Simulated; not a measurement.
Species: Te. Configuration: [Kr] 4d8 5s2 5p6 (not the ground configuration). All-electron calculation, scalar-relativistic Kohn-Sham, PBE, spin-polarised, spherical densities, point nucleus; open shells are filled with parallel spins first (spin-orbit coupling, left out, can overturn this in heavy ions). Program: a radial shooting solver on a logarithmic mesh with Libxc functionals.

Unscreened Slater integrals over Kohn-Sham orbitals (hartree). They are taken over the spin-up orbitals.

| integral | value |
|---|---|
| F0(5p,5p) | 0.38035 |
| F2(5p,5p) | 0.20156 |
| F0(5p,5s) | 0.41623 |
| G1(5p,5s) | 0.27056 |
| F0(5p,4d) | 0.48217 |
| F2(5p,4d) | 0.12958 |
| G1(5p,4d) | 0.038590 |
| G3(5p,4d) | 0.036082 |
| F0(5s,5s) | 0.46657 |
| F0(5s,4d) | 0.57272 |
| G2(5s,4d) | 0.068371 |
| F0(4d,4d) | 0.97015 |
| F2(4d,4d) | 0.49326 |
| F4(4d,4d) | 0.32825 |

Derived for the open shells (J is the average intra-shell exchange parameter used in DFT+U). 4d: Racah B = F2/49 - 5 F4/441 = 0.006345 hartree, C = 35 F4/441 = 0.02605 hartree, C/B = 4.11, F4/F2 = 0.665, J = (F2 + F4)/14 = 0.05868 hartree.

Timing: the calculation behind this took 0.33 s (wall time) on one thread (processor not recorded).
